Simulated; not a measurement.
Consider the redistribution: `C[O][Ga]([Cl])[Cl]` + `CC(C)NB(F)Cl` → `CC(C)[NH][Ga]([Cl])[Cl]` + `COB(F)Cl`.

Program: an electronic-structure code. Geometries: PBE0-D4/def2-TZVP. ΔE: electronic, gas phase. CCSD(T)/CBS adds triple-zeta CCSD(T) − MP2 to the extrapolated MP2 energy (def2 sets, frozen cores). DFT in def2-TZVPP. For Ga outer-core shells are correlated without core-valence functions, which leaves a few kJ/mol of doubt a bond. Scalar relativity is left out up to krypton. One conformer a species, not always the lowest.

| level | ΔE (kcal/mol) | difference from CCSD(T)/CBS |
| --- | --- | --- |
| PBE-D4 | -0.8 | 1.4 |
| ωB97X-V | -1.0 | 1.2 |
| B2PLYP | -1.0 | 1.2 |
| r2SCAN | -0.9 | 1.3 |
| HF/def2-TZVPP | -1.3 | 0.9 |
| SCS-MP2/def2-TZVPP | -1.4 | 0.8 |
| MP2/def2-QZVPP | -2.1 | 0.1 |
| HF/CBS(def2) | -1.4 | 0.8 |
| MP2/CBS(def2) | -2.3 | -0.1 |
| CCSD/CBS(def2) | -2.2 | 0.0 |
| CCSD(T)/CBS | -2.2 | 0 |

Largest T1 diagnostic among the species: 0.013.

CCSD(T)/CBS has its own doubt, a few kJ/mol and more with outer-core shells, so smaller differences from it don't rank the levels.

Wall-clock times of runs on species here: PBE0-D4/def2-TZVP vibrational analysis (3 runs), 1.9 to 4.8 min each. They ran on 2 to 4 threads of AMD EPYC 7R13 or Intel Xeon Platinum 8259CL (where recorded), plus one NVIDIA H100 GPU for one of the runs. Some shared hosts and GPUs; development build.
